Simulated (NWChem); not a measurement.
|  | SMILES | formula | geometry optimised at |
|---|---|---|---|
| A | [NH2][Be][SiH3] | BeSiNH5 | PBE-D3(BJ)/def2-SVP |
| B | FC(F)=C=C(F)F | C3F4 | PBE-D3(BJ)/def2-SVP |
| C | [PH2][InH2] | InPH4 | PBE0/def2-SVP |
| D | [SiH3][Al]([Cl])[F] | AlSiH3ClF | PBE0/def2-SVP |

### Question
Rank by dipole moment, lowest first, as NWChem gives it at LC-wPBE (HJS exchange hole, range parameter 0.4 per bohr)/def2-SVP; def2 core potentials past Kr. Flexible species stand in one conformer each, which need not be the lowest.

### Answer
B (0.00 D), C (1.16 D), D (1.62 D), A (2.57 D)
